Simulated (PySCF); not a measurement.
Po⁺ (polonium, charge +1) across methods

[Xe] 4f14 5d10 6s1 6p3 7s1, high-spin 6S determinant (an excited configuration). All numbers are calculated (PySCF 2.14, scalar relativity through the core potential, in aug-cc-pVTZ-PP with one added diffuse shell each of d, f type with ECP60MDF (6s5p5d3f, 67 functions)).

```
 method  E (hartree)  mean ε 6s α (eV)  mean ε 6p α (eV)  mean ε 7s α (eV)  Σ⟨r²⟩ (bohr²)   ⟨S²⟩
    UHF   -235.83836           -38.266           -22.092            -8.544          76.03  8.756
wB97M-V    -236.7399           -35.186           -21.097            -8.823          74.28  8.753
   PBE0    -236.7959           -32.426           -18.772            -7.510          74.05  8.753
    LDA    -236.4498           -30.360           -17.556            -7.271          73.47  8.751
   PW91    -236.8869           -30.215           -17.500            -7.103          73.57  8.752
 r2SCAN    -236.8976           -31.259           -18.106            -7.039          74.59  8.755
    PBE    -236.8001           -30.163           -17.450            -7.059          73.76  8.752
```

Estimate the same row for BHandHLYP.

E (hartree) = -236.6828; mean ε 6s α (eV) = -34.284; mean ε 6p α (eV) = -19.735; mean ε 7s α (eV) = -7.746; Σ⟨r²⟩ (bohr²) = 74.75; ⟨S²⟩ = 8.752.

Energies and moments cover only the electrons outside the core potential. Spin-orbit coupling, which splits the p, d and f shells strongly at this Z, is absent. Spin-orbit coupling is strong in this species (close to jj coupling), so the high-spin LS determinant is a model state, not a physical level. The outer electron is Rydberg-like, and this basis confines it to a smaller radius and binds it less than a complete one would.
